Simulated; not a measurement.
Values are calculated unless marked as measured or tabulated.
Hs14+, configuration [Rn] 5f8 (the NIST ground configuration). Code: a radial shooting solver on a logarithmic mesh with Libxc functionals. Model: scalar-relativistic Kohn-Sham, PBE, spin-polarised, spherical densities, finite nucleus; open shells are filled with parallel spins first (spin-orbit coupling, left out, can overturn this in heavy ions); Fermi nuclear charge, rms radius 5.97 fm (estimated from 0.836 A^(1/3) + 0.57 fm).

Local quantities along the radius. ELF = 1/(1 + alpha^2) is the electron localisation function; alpha = (tau - tau_W)/tau_unif compares the Pauli kinetic energy density with that of the uniform gas (summed over spins); -r V(r) is the screened charge that the Kohn-Sham potential of spin up presents (atomic units); r v_xc is r times the local exchange-correlation potential of spin up (hartree bohr); s = |grad rho|/(2 (3 pi^2)^(1/3) rho^(4/3)) is the reduced gradient. tau is taken from the large components.

r (bohr)    ELF    alpha  -r V(r)   r v_xc       s
0.001106  1.000  0.02001    107.1  -0.2161  0.9213
0.001475  0.999  0.02586    106.8  -0.2474  0.8319
0.001967  0.999  0.03510    106.4  -0.2848  0.7699
0.002624  0.997  0.05072    105.8  -0.3272  0.7336
0.0035    0.994  0.07929    105.1  -0.3725  0.7220
0.00463   0.982   0.1342    104.2  -0.4160  0.7335
0.006176  0.939   0.2558    103.0  -0.4554  0.7629
0.008237  0.782   0.5286    101.5  -0.4854  0.7854
0.01099   0.482    1.037    99.62  -0.5064  0.7268
0.01465   0.334    1.411    97.26  -0.5337  0.5137
0.01954   0.467    1.069    94.37  -0.6312  0.3112
0.02607   0.699   0.6566    90.85  -0.7736  0.3024
0.03477   0.740   0.5929    86.59  -0.8706  0.4078
0.04637   0.513   0.9737    81.52  -0.8886  0.4776
0.06185   0.354    1.351    75.62  -0.9165  0.2956
0.08249   0.604   0.8090    69.04   -1.134  0.2049
0.11      0.671   0.7006    61.74   -1.251  0.3647
0.1467    0.356    1.345    53.92   -1.180  0.3752
0.1957    0.524   0.9530    46.05   -1.379  0.1568
0.261     0.701   0.6536    38.43   -1.532  0.3492
0.3482    0.371    1.301    31.58   -1.307  0.5132
0.4606    0.466    1.069    26.01   -1.392  0.2416
0.6144    0.619   0.7842    21.30   -1.544  0.3890
0.8195    0.464    1.074    17.91   -1.419  0.5166
1.093     0.581   0.8487    15.98   -1.248  0.7099
1.458     0.543   0.9165    14.94  -0.8296   1.605
1.944     0.115    2.777    14.58  -0.5764   5.022
2.593     0.001    27.15    14.21  -0.2118   24.84

On this mesh the ELF has minima near r = 0.015, 0.062, 0.17, 0.40, 0.82 bohr, which separate the shells, and maxima near 0.030 (0.75), 0.095 (0.69), 0.26 (0.70), 0.53 (0.62), 1.3 (0.62).

Self-consistent cycle (total energy in hartree, residual of the potential): 1: -42293.92999, 7e+01; 2: -42416.55510, 4e+01; 3: -42462.68336, 2e+00; 4: -42461.83562, 3e+00; 5: -42462.11155, 3e-01; 6: -42462.11763, 5e-02; 7: -42462.11908, 1e-03; 8: -42462.11912, 3e-04; 9: -42462.11913, 9e-06; 10: -42462.11913, 4e-06; 11: -42462.11913, 1e-06; 12: -42462.11913, 1e-06; 13: -42462.11913, 7e-09.

The run behind this took 0.43 s on one thread (processor not recorded).
